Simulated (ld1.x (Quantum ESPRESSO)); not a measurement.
## Scattering properties, RRKJ potential for Mg

```
Element                 : Mg
Generator               : ld1.x (Quantum ESPRESSO) 7.5
Type                    : norm-conserving RRKJ (Kleinman–Bylander form)
Functional              : LDA (PZ)
Relativity              : non-relativistic
Frozen core             : [He]
Valence charge          : 10
Reference configuration : 2s2 2p6 3s2 3p0
Partial waves           : 2s (bound): rc 0.80 bohr; 3d channel at -0.1 Ry: rc 0.85 bohr; 2p (bound): rc 0.85 bohr
Local potential         : the p channel
Core correction         : Bessel-smoothed model core inside 0.50 bohr
```

Occupied shells without a wave of their own: 3s. They enter only through the test configuration that unscreens the potential, and ld1.x also counts them in the model core charge.

The phase is arctan(r·u′/u) with u = r·R(r), unwrapped; energies in Ry, scanned from -8 to 5 Ry. A pole is an energy at which the radial function vanishes at the test radius. The pseudo phase is shifted by a multiple of π to meet the all-electron one at the reference energy, and phase errors are pseudo minus all-electron; the curves can meet again beyond the range given. Levels narrower than the energy grid can be missing from the lists of poles.

```json
{"channel": "s", "radius (bohr)": "0.95", "reference energy (Ry)": "-5.81", "poles, all-electron": "-1.18", "poles, pseudo": "-1.13", "unbroken range about the reference energy with phases within 0.05 rad": "the whole range", "phase error 1 Ry above the reference energy (rad)": "+0.000"}
{"channel": "p", "radius (bohr)": "0.95", "reference energy (Ry)": "-3.44", "poles, all-electron": "0.11", "poles, pseudo": "0.21", "unbroken range about the reference energy with phases within 0.05 rad": "the whole range", "phase error 1 Ry above the reference energy (rad)": "+0.002"}
{"channel": "d", "radius (bohr)": "0.95", "reference energy (Ry)": "-0.10", "poles, all-electron": "none", "poles, pseudo": "none", "unbroken range about the reference energy with phases within 0.05 rad": "the whole range", "phase error 1 Ry above the reference energy (rad)": "-0.000"}
```

ld1.x takes every shell without a wave as core, so the model core holds the 3s electrons as well and exchange and correlation see them twice. This cancels in the reference configuration, but the file is broken for other ones, and its errors say nothing about a proper core correction.

Phases in the p channel:

```csv
E (Ry),all-electron,pseudo
-8.00,0.991,0.998
-7.52,0.939,0.946
-7.04,0.871,0.879
-6.56,0.782,0.790
-6.08,0.659,0.668
-5.60,0.487,0.496
-5.12,0.244,0.252
-4.64,-0.076,-0.071
-4.16,-0.433,-0.431
-3.68,-0.750,-0.750
-3.20,-0.989,-0.989
-2.72,-1.159,-1.158
-2.24,-1.280,-1.278
-1.76,-1.370,-1.367
-1.28,-1.439,-1.435
-0.80,-1.493,-1.488
-0.32,-1.537,-1.531
0.16,-1.575,-1.567
0.64,-1.607,-1.598
1.12,-1.635,-1.625
1.60,-1.661,-1.649
2.08,-1.684,-1.671
2.56,-1.705,-1.692
3.04,-1.726,-1.710
3.52,-1.746,-1.728
4.00,-1.765,-1.746
4.48,-1.784,-1.762
4.96,-1.803,-1.779
```

Timing: the run behind this needed 0.83 s (wall time) on one thread (processor not recorded).
